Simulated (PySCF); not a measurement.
These are PBE-D3(BJ)/def2-TZVP // r2SCAN-D4/def2-SVP in PySCF 2.14.0 values and carry that method's errors. All species are isolated molecules in the gas phase. One relaxed conformer stands for a flexible species; it need not be the lowest. 

Reference species: [Zr(OCH3)4] (neutral, multiplicity 1).

The HOMO is -6.00 eV and the HOMO–LUMO gap is 5.47 eV.

Changed species: [Zr(OCH3)3(Br)] (1 of 4 OCH3 replaced by Br; the reference has 0 of 4 OCH3 replaced by Br).

Q: Give the shifts of the HOMO and HOMO–LUMO gap.

A: the HOMO falls by 0.45 eV, to -6.45 eV; the HOMO–LUMO gap falls by 0.11 eV, to 5.36 eV.
